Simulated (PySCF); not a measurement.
# The 45-electron isoelectronic series, non-relativistic

All values are computed (PySCF 2.14, energy differences of UHF-based or UKS calculations, no spin-orbit coupling). Each ion has its own even-tempered basis scaled to its charge (18s12p9d4f3g for the first); frozen: [Ar] 3d10. Ionisation energies in eV.

```csv
ion,configuration,UHF,LDA,PBE,PBE0,r2SCAN,MP2 (outer shells),"NIST (with spin-orbit, Breit and QED)"
U⁴⁷⁺,[Kr] 4d9 (2D),2656.9,2658.9,2658.5,2658.7,2658.2,2657.5,2646 ± 4 (t)
Pu⁴⁹⁺,[Kr] 4d9 (2D),2855.2,2857.2,2856.7,2856.9,2856.5,2855.7,2844 ± 4 (t)
Cm⁵¹⁺,[Kr] 4d9 (2D),3060.2,3062.2,3061.7,3062.0,3061.5,3060.7,3050 ± 4 (t)
Cf⁵³⁺,[Kr] 4d9 (2D),3272.2,3274.2,3273.7,3274.0,3273.4,3272.7,3261 ± 5 (t)
Fm⁵⁵⁺,[Kr] 4d9 (2D),3491.0,3493.0,3492.5,3492.8,3492.2,3491.5,3480 ± 5 (t)
No⁵⁷⁺,[Kr] 4d9 (2D),3717.0,3719.0,3718.5,3718.8,3718.2,3717.5,3705 ± 6 (t)
Rf⁵⁹⁺,[Kr] 4d9 (2D),3949.8,3951.8,3951.3,3951.6,3950.9,3950.3,3938 ± 7 (t)
Db⁶⁰⁺,[Kr] 4d9 (2D),4068.1,n/a,n/a,n/a,n/a,4068.6,4057 ± 10 (t)
Sg⁶¹⁺,[Kr] 4d9 (2D),4188.2,4190.3,4189.8,4190.0,4189.4,4188.7,4178 ± 12 (t)
Hs⁶³⁺,[Kr] 4d9 (2D),4434.5,4436.6,4436.1,4436.3,4435.6,4435.0,4425 ± 19 (t)
```

Each ion has its own basis, so a series isn't perfectly smooth.

NIST values marked (s) are semi-empirical, (t) theoretical. Open shells are high-spin determinants of the terms that Hund's rules give.

All relativistic terms are absent from the calculated values; where these lie close to NIST, scalar and spin-orbit shifts of opposite sign can cancel.
